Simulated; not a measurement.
Consider the ligand exchange at the Si–N bond: `BN(C)[SiH2]C` + `O[AsH2]` → `C[SiH2][AsH]O` + `BNC`.

Isolated molecules relaxed with PBE0-D4/def2-TZVP; ΔE leaves out vibrations. CBS: MP2 limit from def2 TZ/QZ plus the TZ coupled-cluster correction, frozen cores. DFT in def2-TZVPP. For As outer-core shells are correlated without core-valence functions, which leaves a few kJ/mol of doubt a bond. Scalar relativity is left out up to krypton. Each species was taken in one conformer, which may not be the lowest.

Task: Is it downhill or uphill in electronic energy at CCSD(T)/CBS, and by how much? (Estimate.)

Result: The calculation gave: Uphill: ΔE = +13.9 kJ/mol.

Task: What do these levels give: PBE0-D4, PBE, PBE0, HF/def2-TZVPP, CCSD/def2-TZVPP, HF/def2-QZVPP? (An estimate is asked.)

Result: Computed: PBE0-D4 2.0, PBE -5.1, PBE0 0.2, HF/def2-TZVPP 21.0, CCSD/def2-TZVPP 16.9, HF/def2-QZVPP 23.1 kJ/mol.

Largest T1 diagnostic among the species: 0.012.

In def2-TZVPP, CCSD(T) changes the Hartree–Fock value by −4.9 kJ/mol (the triples alone add −0.8 kJ/mol) and MP2 changes it by −3.0 kJ/mol. From PBE to PBE0 (25 % exact exchange), in def2-TZVPP and without D4, ΔE moves by +5.3 kJ/mol. The D4 term adds +3.2 kJ/mol with B3LYP and +1.9 kJ/mol with PBE0; it sums over pairs of atoms, weighted by their polarisabilities, and B3LYP, whose exchange is more repulsive, gets the larger term.

B3LYP here is the variant with VWN-RPA as its local correlation; programs differ in this.

Wall times of runs on species here (5 to 15 atoms): PBE0-D4/def2-TZVPP single point (4 runs), 0.85 to 3.3 s each; PBE0-D4/def2-TZVP relaxation (4 runs), 4.7 to 31 s each; PBE0-D4/def2-TZVP vibrational analysis (3 runs), 28 s to 3.4 min each; CCSD(T)/def2-TZVPP single point (4 runs), 9 s to 13 min each. They ran on 2 to 4 threads of Arm Neoverse V1 or Arm Neoverse V2. The hosts were shared, so the times are rough. The program was a development build.
